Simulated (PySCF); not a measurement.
## Where the electron goes

C₂H₃BN₂O₂S.
Atom-mapped SMILES: `[OH:1][B:2]([OH:3])[c:4]1[n:5][cH:6][s:7][n:8]1` (hydrogens: H9 on O1; H10 on O3; H11 on C6)

Computed, not measured: TDDFT wB97X-D/def2-SVPD, vertical, gas phase, core orbitals frozen in the response (PySCF). The structure is a single PBE0-D3(BJ)/def2-SVP conformer in the gas phase; no vibrational or solvent corrections. Torsions of this conformer, `[OH:1][B:2]([OH:3])[c:4]1[n:5][cH:6][s:7][n:8]1`: O1–B2–C4–N5 179°, H–O1–B2–O3 180°, H–O3–B2–O1 0°.

Frontier orbitals with the atoms that hold most of them (Löwdin shares over 4%, at most four atoms; ? is withheld):

```json
{"orbital": "HOMO-3", "ε (eV)": "-11.35", "atoms": "N8 48%, S7 12%, C4 11%, C6 8%"}
{"orbital": "HOMO-2", "ε (eV)": "-11.07", "atoms": "N5 30%, N8 27%, C6 17%, S7 14%"}
{"orbital": "HOMO-1", "ε (eV)": "-10.38", "atoms": "?"}
{"orbital": "HOMO", "ε (eV)": "-10.13", "atoms": "S7 39%, C4 19%, N8 15%, C6 14%"}
{"orbital": "LUMO", "ε (eV)": "-0.04", "atoms": "?"}
{"orbital": "LUMO+1", "ε (eV)": "1.30", "atoms": "S7 70%, N8 11%, C6 7%"}
{"orbital": "LUMO+2", "ε (eV)": "1.47", "atoms": "N5 27%, C6 18%, C4 13%, B2 13%"}
```

Problem. Give the leading atoms of the HOMO-1.

Solution. N5 (bonded to 2 C) 58%; N8 (bonded to C and S) 13%; S7 (bonded to C and N) 12%; C6 (bonded to N, S and H) 7%. By element: nitrogen 71%, sulfur 12%, carbon 7% or more.

Problem. Give the leading atoms of the LUMO.

Solution. S7 (bonded to C and N) 23%; N8 (bonded to C and S) 23%; C6 (bonded to N, S and H) 20%; C4 (bonded to B and 2 N) 15%. By element: carbon 34%, sulfur 23%, nitrogen 23% or more.

Problem. The HOMO–LUMO gap is 10.09 eV. Where does the response calculation put the lowest singlet, and from which orbitals?

Solution. S1 is at 5.05 eV (f = 0.0005), 5.04 eV below the gap, made of HOMO-1→LUMO (97%). Its leading pair isn't HOMO and LUMO; the energies of that pair differ by 10.33 eV. 

Problem. One configuration dominates each of S1, S2, S4 and S5. Which, and how do the shares of the two leading atoms of either orbital change from the occupied to the empty one?

Solution. 
- S1 (5.05 eV, f 0.0005), HOMO-1→LUMO (97%): N5 58% → at most 15%, N8 13% → 23%, S7 12% → 23%
- S2 (5.84 eV, f 0.118), HOMO→LUMO (86%): S7 39% → 23%, C4 19% → 15%, N8 15% → 23%
- S4 (6.37 eV, f 0.0000), HOMO→LUMO+1 (84%): S7 39% → 70%, C4 19% → at most 4%, N8 15% → 11%
- S5 (6.49 eV, f 0.0093), HOMO-2→LUMO (78%): N5 30% → at most 15%, N8 27% → 23%, S7 14% → 23%

Time and hardware: the TDDFT wB97X-D/def2-SVPD run behind this (11 atoms in its input) took 32 s of wall time on one thread (processor not recorded).
